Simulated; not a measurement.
Program: an electronic-structure code.

input.yaml

```yaml
crystal:
  periodic: [false, false, false]
  atoms:
    - { symbol: "N", position_ang: [-0.44825, 1.218705, -0.25041] }
    - { symbol: Al, position_ang: [0.39237, -0.290633, 0.083421] }
    - { symbol: O, position_ang: [2.05581, -0.383619, 0.299512] }
    - { symbol: Te, position_ang: [-0.838746, -2.514677, 0.275386] }
    - { symbol: H, position_ang: [-0.011487, 2.111796, -0.336665] }
    - { symbol: H, position_ang: [-1.43249, 1.31016, -0.382927] }
    - { symbol: H, position_ang: [2.689454, 0.311771, 0.273725] }
    - { symbol: H, position_ang: [-0.29825, 1.318705, -0.25041] }
basis:
  gaussian: { orbitals: def2-mTZVP }
hamiltonian:
  xc: hf
neb:
  order_check: false
  images: 7
  f_tol: 0.05
  max_iterations: 8
  max_displacement: 0.5
  optimiser: lbfgs
  final_atoms:
    - { symbol: "N", position_ang: [0.04720317, 0.97217687, -0.34440896] }
    - { symbol: Al, position_ang: [0.7848541, -0.60774498, 0.66787578] }
    - { symbol: O, position_ang: [2.15106211, -0.14213135, 1.32093867] }
    - { symbol: Te, position_ang: [-0.8885181, -2.52498522, 0.38223376] }
    - { symbol: H, position_ang: [0.77486536, 1.65010654, -0.17716611] }
    - { symbol: H, position_ang: [-0.81725759, 1.35351708, 0.00018238] }
    - { symbol: H, position_ang: [-0.05440194, 0.86105347, -1.3387596] }
    - { symbol: H, position_ang: [-1.90580611, -1.61909241, -0.56679693] }
  initial_path: idpp
```

Run as:

```bash
$ dft run input.yaml --threads 2 --pin off --max-ram 3072MiB --backend cpu --events-out ev --progress --plain --runs-dir out
```

Problem. Is this a sound run?

Solution. The last atom was typed 0.18 Å from the first. The program accepted the input, but its numbers aren't properties of this system. It did not converge within its limit.

```
WARN: NEB end point (image 0): max|allowed force component| = 1.947e3 eV/Å (the criterion of neb.relax_end_points is 1.000e-2). That is over neb.f_tol: it is no minimum, so the barrier can be far off. Relax it first
NEB end point (image 8): max|allowed force component| = 2.897e-2 eV/Å (the criterion of neb.relax_end_points is 1.000e-2)
NEB iter   1: max|band force component| = 1.033e2 eV/Å  barrier→ = 0.0000 eV  barrier← = 262.8240 eV  Δτ_max = 0.5000 Å  (947 SCF iters)
NEB iter   2: max|band force component| = 1.014e1 eV/Å  barrier→ = 0.0000 eV  barrier← = 262.8240 eV  Δτ_max = 0.0376 Å  (409 SCF iters)
NEB iter   3: max|band force component| = 6.529e0 eV/Å  barrier→ = 0.0000 eV  barrier← = 262.8240 eV  Δτ_max = 0.3180 Å  (391 SCF iters)
NEB iter   4: max|band force component| = 4.744e1 eV/Å  barrier→ = 0.0000 eV  barrier← = 262.8240 eV  Δτ_max = 0.5000 Å  (364 SCF iters)
NEB iter   5: max|band force component| = 9.622e0 eV/Å  barrier→ = 0.0000 eV  barrier← = 262.8240 eV  Δτ_max = 0.0564 Å  (356 SCF iters)
NEB iter   6: max|band force component| = 6.237e0 eV/Å  barrier→ = 0.0000 eV  barrier← = 262.8240 eV  Δτ_max = 0.3675 Å  (344 SCF iters)
NEB iter   7: max|band force component| = 8.830e1 eV/Å  barrier→ = 0.0000 eV  barrier← = 262.8240 eV  Δτ_max = 0.5000 Å  (319 SCF iters)
NEB iter   8: max|band force component| = 9.170e0 eV/Å  barrier→ = 0.0000 eV  barrier← = 262.8240 eV  Δτ_max = 0.0447 Å  (327 SCF iters)
Error: NEB band did not converge after 8 iterations: max|band force component| = 9.17e0 eV/Å (threshold 5.0e-2); raise `neb.max_iterations` in a new run, which can start from the last band evaluated (`neb.initial_path`, with `crystal.atoms` and `neb.final_atoms` set to its first and last images), …
```

The run behind this (8 atoms in its input) lasted 78 s of wall time on 2 threads of Intel Xeon 6975P-C (Granite Rapids), with a peak memory of 0.33 GiB. The host was shared, so the time is rough. The program was a development build.
